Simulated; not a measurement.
`CC(C)(C)Cl` + `C=N[SiH2]N` → `C=N[SiH2]NC` + `CC(C)Cl`  (substitution at a C–C bond)

Gas-phase electronic energies from the program, PBE0-D4/def2-TZVP geometries. CBS: MP2 limit from def2 TZ/QZ plus the TZ coupled-cluster correction, frozen cores. DFT in def2-TZVPP. B3LYP here is the variant with VWN-RPA as its local correlation; programs differ in this. Each species was taken in one conformer, which may not be the lowest.

```json
{"level": "r2SCAN-D4", "ΔE (kJ/mol)": "51.3"}
{"level": "B3LYP-D4", "ΔE (kJ/mol)": "44.4"}
{"level": "r2SCAN", "ΔE (kJ/mol)": "50.8"}
{"level": "MP2/def2-TZVPP", "ΔE (kJ/mol)": "58.0"}
{"level": "CCSD/def2-TZVPP", "ΔE (kJ/mol)": "50.8"}
{"level": "SCS-MP2/def2-QZVPP", "ΔE (kJ/mol)": "53.2"}
{"level": "HF/CBS(def2)", "ΔE (kJ/mol)": "39.6"}
{"level": "MP2/CBS(def2)", "ΔE (kJ/mol)": "59.2"}
```

Task: What does CCSD(T)/CBS give? (An estimate is asked.)

Result: the program gave: +54.0 kJ/mol. The listed levels differ from it by -2.7, -9.6, -3.2, 4.0, -3.2, -0.8, -14.4, 5.2 kJ/mol.

Largest T1 diagnostic among the species: 0.012.

The D4 term adds +3.9 kJ/mol with B3LYP and +1.9 kJ/mol with PBE0; it sums over pairs of atoms, weighted by their polarisabilities, and B3LYP, whose exchange is more repulsive, gets the larger term. In def2-TZVPP, CCSD(T) changes the Hartree–Fock value by +12.8 kJ/mol (the triples alone add +2.0 kJ/mol) and MP2 changes it by +18.0 kJ/mol.

CCSD(T)/CBS has its own doubt, a few kJ/mol and more with outer-core shells, so smaller differences from it don't rank the levels.

Wall times of runs on species here (10 to 14 atoms): PBE0-D4/def2-TZVPP single point (4 runs), 2.3 to 4.1 s each; B3LYP-D4/def2-TZVPP single point (4 runs), 4.4 to 6.5 s each; PBE0-D4/def2-TZVP relaxation (4 runs), 17 to 37 s each; CCSD(T)/def2-TZVPP single point (4 runs), 62 s to 6.8 min each. They ran on 2 to 4 threads of various Arm Neoverse and Intel Xeon processors. The hosts were shared with other jobs. The program was a development build.
